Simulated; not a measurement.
Q: Am28+, 67 electrons, occupied as [Kr] 4d10 4f14 5s2 5p5 (the NIST ground configuration). All-electron calculation, scalar-relativistic Kohn-Sham, LB94 model potential, spin-polarised, spherical densities, finite nucleus; open shells are filled with parallel spins first (spin-orbit coupling, left out, can overturn this in heavy ions); Fermi nuclear charge, rms radius 5.9048 fm. Program: a radial shooting solver on a logarithmic mesh with Libxc functionals. Some entries of the table are withheld. Estimate them.

orbital  occ.  eigenvalue (hartree)  <1/r> (bohr^-1)  <r> (bohr)
1s up       1             -4651.341            130.1     0.01299
1s down     1             -4651.339            130.1     0.01299
2s up       1             -904.8202            30.71     0.05450
2s down     1             -904.8120            30.71     0.05450
2p up       3             -748.8832            25.22     0.05121
2p down     3             -748.8720            25.22     0.05121
3s up       1             -252.0467            11.29      0.1406
3s down     1             -252.0377            11.29      0.1406
3p up       3             -209.0601            9.765      0.1454
3p down     3             -209.0515            9.765      0.1454
3d up       5             -173.5331            9.031      0.1324
3d down     5             -173.5261            9.031      0.1324
4s up       1             -85.58209            4.957      0.3025
4s down     1             -85.57307            4.956      0.3026
4p up       3             -71.49672            4.335      0.3263
4p down     3             -71.49185            4.334      0.3264
4d up       5             -57.94160            3.935      0.3361
4d down     5             -57.94000            3.934      0.3362
4f up       7                   (1)            3.624      0.3251
4f down     7                   (2)            3.623      0.3252
5s up       1             -38.79259              (3)      0.5894
5s down     1             -38.78665              (4)      0.5887
5p up       3             -33.77506              (5)      0.6438
5p down     2             -33.75475              (6)      0.6430

A: 
(1) 4f up eigenvalue (hartree): -43.87845
(2) 4f down eigenvalue (hartree): -43.87668
(3) 5s up <1/r> (bohr^-1): 2.424
(4) 5s down <1/r> (bohr^-1): 2.428
(5) 5p up <1/r> (bohr^-1): 2.153
(6) 5p down <1/r> (bohr^-1): 2.157

Timing: the calculation behind this took 0.32 s of wall time on one thread (processor not recorded).
